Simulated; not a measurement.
`F[SiH2]N[SiH2]Cl` + `C=CN[SiH2]Cl` → `C=CN([SiH2]Cl)[SiH2]Cl` + `N[SiH2]F`  (ligand exchange at the Si–N bond)

Isolated molecules relaxed with PBE0-D4/def2-TZVP; ΔE leaves out vibrations. CCSD(T)/CBS adds triple-zeta CCSD(T) − MP2 to the extrapolated MP2 energy (def2 sets, frozen cores). Functionals use def2-TZVPP. Each species was taken in one conformer, which may not be the lowest.

`F[SiH2]N[SiH2]Cl`:

```xyz
10

F     0.727   -1.497    1.951
Si    0.897   -1.227    0.385
N    -0.437   -0.384   -0.281
Si   -0.636    1.311   -0.463
Cl   -1.696    2.162    1.082
H     2.100   -0.385    0.213
H     1.003   -2.558   -0.252
H    -1.259   -0.942   -0.470
H    -1.407    1.597   -1.693
H     0.709    1.923   -0.471
```

`C=CN[SiH2]Cl`:

Cartesian coordinates in Å:
```
C 0.451 2.124 0.002
C 0.467 0.818 -0.249
N -0.147 -0.169 0.507
Si -0.343 -1.803 0.036
Cl -1.921 -2.119 -1.254
H 0.985 2.807 -0.643
H -0.086 2.541 0.847
H 1.013 0.436 -1.108
H -0.672 0.179 1.297
H -0.622 -2.590 1.254
H 0.874 -2.223 -0.689
```

`C=CN([SiH2]Cl)[SiH2]Cl`:

Cartesian coordinates in Å:
```
C -0.965 1.957 -0.380
C -0.193 0.961 -0.800
N 0.112 -0.217 -0.093
Si -0.243 -0.356 1.596
Cl -2.246 -0.646 1.944
Si 0.968 -1.467 -0.928
Cl 2.998 -1.136 -0.919
H -1.111 2.821 -1.013
H -1.478 1.948 0.575
H 0.268 1.025 -1.783
H 0.147 0.879 2.305
H 0.476 -1.552 2.082
H 0.721 -2.749 -0.242
H 0.546 -1.467 -2.344
```

`N[SiH2]F`:

```xyz
7

N     0.261    0.435    0.917
Si   -0.275   -0.269   -0.530
F     0.885   -0.571   -1.597
H     0.710   -0.105    1.638
H     0.498    1.411    0.978
H    -1.197    0.678   -1.194
H    -0.883   -1.579   -0.212
```

```
                 species  PBE0 energy (Eh)
      `F[SiH2]N[SiH2]Cl`       -1196.50878
          `C=CN[SiH2]Cl`        -883.96372
`C=CN([SiH2]Cl)[SiH2]Cl`       -1634.08163
              `N[SiH2]F`        -446.38420
```

(1) Work out ΔE.

Largest T1 diagnostic among the species: 0.011.

Answers

(1) ΔE = (-1634.08163) + (-446.38420) − (-1196.50878) − (-883.96372) = 0.00667 Eh = +17.5 kJ/mol. CCSD(T)/CBS gives +7.9 kJ/mol.

Leaving LDA and LC-ωPBE aside and taking each functional with its dispersion term where it has one, the values, not all of them listed here, spread over 7.9 kJ/mol, from revPBE-D4 to B2PLYP. LDA lies −8.5 kJ/mol from PBE without D4. The D4 term adds −11.5 kJ/mol with B3LYP and −6.5 kJ/mol with PBE0; it sums over pairs of atoms, weighted by their polarisabilities, and B3LYP, whose exchange is more repulsive, gets the larger term. In def2-TZVPP, CCSD(T) changes the Hartree–Fock value by −17.9 kJ/mol (the triples alone add −2.9 kJ/mol) and MP2 changes it by −20.6 kJ/mol.

B3LYP here is the variant with VWN-RPA as its local correlation; programs differ in this.

Wall-clock times of runs on species here (7 to 14 atoms): revPBE-D4/def2-TZVPP single point (4 runs), 1.2 to 2.2 s each on 2 to 4 threads, plus one NVIDIA H100 GPU for one of the runs; PBE0-D4/def2-TZVPP single point (4 runs), 1.7 to 4.3 s each on 2 to 4 threads, plus one NVIDIA H100 GPU for one of the runs; PBE-D4/def2-TZVPP single point (4 runs), 1.7 to 3.8 s each on 2 to 4 threads, plus one NVIDIA H100 GPU for one of the runs; PBE0-D4/def2-TZVP relaxation (4 runs), 12 to 33 s each on 2 to 4 threads, plus one NVIDIA H100 GPU for one of the runs; CCSD(T)/def2-TZVPP single point (4 runs), 18 s to 2.1 min each on 2 to 4 threads, plus one NVIDIA H100 GPU for one of the runs; PBE0-D4/def2-TZVP vibrational analysis (4 runs), 43 s to 1.9 min each on 2 to 4 threads, plus one NVIDIA H100 GPU for one of the runs. The processor wasn't recorded. Some GPUs were shared, and the program was a development build.
